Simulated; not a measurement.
The structure below was handed to an optimiser as a first guess. W(O)F4, multiplicity 3.

```xyz
6

W      0.1127    -0.0641     0.1071
O      1.2314    -0.7179     1.1385
F     -1.1365     0.6363    -1.0744
F      0.0143     1.6485     0.8346
F      1.0649    -0.2655    -1.5096
F     -1.2868    -1.2373     0.5037
```
Charge 0, spin multiplicity 3.

Question: What does the optimisation end at, by PBE0/def2-TZVP with def2 ECPs, unrestricted?

Answer: After 10 energy evaluations the energy has fallen by 48.3 kcal/mol and the intended bonds are there, in a shape that is distorted trigonal bipyramidal, trans F/O. The end point (Cs): first-order saddle, 65i cm⁻¹. The lowest imaginary mode moves mainly O2, F3, F6.
Followed downhill from there, the structure relaxes by a further 8.80 kcal/mol and now the bonds are those of the previous point, in a shape that is distorted trigonal bipyramidal, trans F/F (now against before: O–W 1.89 against 1.95 Å; F–W 1.83/1.89 against 1.82/1.84/1.90 Å; sorted bond angles differing by up to 61°, perhaps another electronic state). The end point (C2v): minimum.

Final geometry:
```xyz
6

W     -0.0401     0.0470    -0.1041
O      0.4119    -0.3930     1.6737
F     -1.6942     0.8036    -0.2653
F      0.7584     1.7100     0.2863
F      1.2660    -0.3731    -1.3092
F     -0.7550    -1.6968    -0.1652
```

At this level the state lies 67.4 kcal/mol above the end found at multiplicity 1. That singlet end is a C3v local minimum (trigonal bipyramidal, O axial), not the square-pyramidal C4v form known for the free molecule, so this is not the gap to the ground-state structure. At the end point <S²> = 2.01. Spin–orbit coupling is left out, which matters for heavy atoms. Bonds are judged by distance (1.2 times the sum of covalent radii, 1.32 for bridging hydrogen, 1.5 where pieces are held stiffly; atoms across a flat four-ring of two O, N, S or halogen bridges, and doubly bridged s-block atoms, are not joined).
